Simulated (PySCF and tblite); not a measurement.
The numbers below are computed, except where a source is named.
System: C₁₀H₁₂, numbered as in [CH2:1]=[C:2]([CH3:3])[C:4]1=[CH:5][CH:6]=[CH:7][CH:8]=[CH:9][CH2:10]1.

The path came from a restrained scan, a climbing-image band and a saddle search at GFN2-xTB; energies are PBE0/pcSseg-1 + D3(BJ)//GFN2-xTB, thermal terms GFN2-xTB. Rate constants are transition-state-theory values, counting equivalent paths, without tunnelling. (PySCF 2.14 with density fitting, tblite 0.8.)

Tunnelling of the moving H, left out here, will speed the real process. DFT energies on a tight-binding saddle of a bond shift can be off by several kcal/mol.

Estimate the barrier and the room-temperature rate of the shift of H on C10 from C10 to C6.

The electronic barrier is 37.0 kcal/mol and ΔG‡(298 K) 34.2 kcal/mol, over a C1 saddle with an imaginary mode of 1429i cm⁻¹ (GFN2-xTB). With 1 equivalent path, k is 5.1×10⁻¹³ s⁻¹, a mean lifetime of the start of 6.2×10⁴ years against this motion. The end lies 1.3 kcal/mol above the start in free energy.

The calculation behind this (22 atoms in its input) took 2.3 min (wall time) on one thread of Arm Neoverse V2, with a peak memory of 1.1 GiB. The host was shared with other jobs.
